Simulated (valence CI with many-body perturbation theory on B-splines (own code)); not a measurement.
Rf41+ in brief

Calculated by valence CI with perturbative core correlation (CI+MBPT): three valence electrons over a frozen Dirac-Fock core [Kr] 4d10 4f14, a basis of 11 s, 11 p, 10 d, 8 f, 5 g, 2 h functions for each j, with the one-electron correlation potential Σ1 (screened to all orders), the two-electron term Σ2, the three-electron term Σ3, Breit, model QED; selected single and double excitations, second order for the rest, scaled by the run's own slope (own B-spline code, finite nucleus).

No measured spectrum was set against this ion. As an estimate, large intervals hold to a few tenths of a per cent, small ones and those within an open d or f shell to about a per cent. The list stops below the first excitations out of the core. The start configuration was taken from a lighter ion of the sequence.

Levels are named by their leading jj configuration (3d3/2^4 stands for four electrons in 3d with j = 3/2), which in mixed levels can hold well under half, so a name can repeat and another be missing.

Rates and lifetimes use the calculated energies. Strong lines usually hold to 10 to 20 %, long lifetimes can be off by a factor of two.

Q: What is the ground level?

A: (5s^2 5p1/2) J=1/2, composition 100 % 5s2 5p 2P°, g = 0.660.

Q: How well does LS coupling describe the low levels?

A: Among the lowest 7 levels the leading LS term, summed over configurations, holds 76 % on average. For single configurations the figures are 76 % in LS and 99 % in jj coupling. Terms mix most in the J = 1/2 level at 759350 cm⁻¹, where the leading one holds 50 %.

Q: Where does the other parity begin?

A: At (5s 5p1/2^2) J=1/2, 759350 cm⁻¹.

Q: What is the ionisation energy?

A: 1709.9 eV.

Q: Among levels below 2442500 cm⁻¹, which E1 lines absorb most strongly from the ground level?

A: to (5s 5p1/2 5p3/2) J=3/2 at 4.701 nm, f = 0.852; to (5s 5p1/2 5p3/2) J=1/2 at 4.689 nm, f = 0.648; to (5s 5p1/2^2) J=1/2 at 13.17 nm, f = 0.128.

Q: Name the longest-lived excited levels whose lifetime is computed, and their main decay.

A: (5s^2 5p3/2) J=3/2 at 1332300 cm⁻¹ lives 14.7 ns, mostly by E1 to (5s 5p1/2^2) J=1/2.

Run time: the run behind this took 78 s (wall time) on one thread of Arm Neoverse V2. The host was shared with other jobs.
